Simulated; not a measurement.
Question: The nobelium ion No4+, configuration [Rn] 5f12. All-electron calculation, Dirac Kohn-Sham, PBE, spin-unpolarised, spherical densities, finite nucleus; open shells fill j = l - 1/2 first; Fermi nuclear charge, rms radius 5.9 fm (estimated from 0.836 A^(1/3) + 0.57 fm). Program: a radial shooting solver on a logarithmic mesh with Libxc functionals. Some entries of the table are withheld. Estimate them.

orbital  occ.  eigenvalue (eV)  r(max) (bohr)
1s1/2       2        -149517.1       0.006636
2s1/2       2        -29125.33        0.04114
2p1/2       2              (1)        0.02831
2p3/2       4              (2)        0.03864
3s1/2       2        -7618.832            (3)
3p1/2       2        -7201.322         0.1074
3p3/2       4        -5667.148         0.1276
3d3/2       4        -5011.049            (4)
3d5/2       6        -4721.032            (5)
4s1/2       2        -2085.680         0.2592
4p1/2       2        -1889.091         0.2540
4p3/2       4        -1468.897         0.2920
4d3/2       4        -1159.342         0.2784
4d5/2       6        -1085.638         0.2888
4f5/2       6        -677.7723         0.2400
4f7/2       8        -657.0534         0.2444
5s1/2       2        -519.5805         0.5249
5p1/2       2        -437.0606         0.5343
5p3/2       4        -326.2271         0.6091
5d3/2       4        -205.4269         0.6416
5d5/2       6        -189.0729         0.6646
6s1/2       2        -109.7280          1.089
6p1/2       2         -83.9997            (6)
6p3/2       4         -65.1552            (7)
5f5/2       6         -54.8669         0.7692
5f7/2       6         -52.2807         0.7850

Answer: 
(1) 2p1/2 eigenvalue (eV): -28239.25
(2) 2p3/2 eigenvalue (eV): -21753.36
(3) 3s1/2 r(max) (bohr): 0.1170
(4) 3d3/2 r(max) (bohr): 0.09730
(5) 3d5/2 r(max) (bohr): 0.1025
(6) 6p1/2 r(max) (bohr): 1.169
(7) 6p3/2 r(max) (bohr): 1.372

Timing: the calculation behind this took 0.33 s of wall time on one thread (processor not recorded).
